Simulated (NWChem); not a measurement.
```csv
,SMILES,formula,geometry optimised at
A,C=C1O[SiH](F)O1,C2H3FO2Si,PBE-D3(BJ)/def2-SVP
B,C1[SiH2]N[SiH2]1,CH7NSi2,PBE-D3(BJ)/def2-SVP
C,C1[SiH2]N(C=1)C,C3H7NSi,PBE0/def2-SVP
D,C/C=C(\C)Cl,C4H7Cl,B3LYP/6-31G* (spherical d)
```

Task: Rank by dipole moment, lowest first, as NWChem gives it at B3PW91/def2-SVP. Flexible species stand in one conformer each, which need not be the lowest.

Result: B (0.37 D), C (1.04 D), A (1.62 D), D (2.01 D)
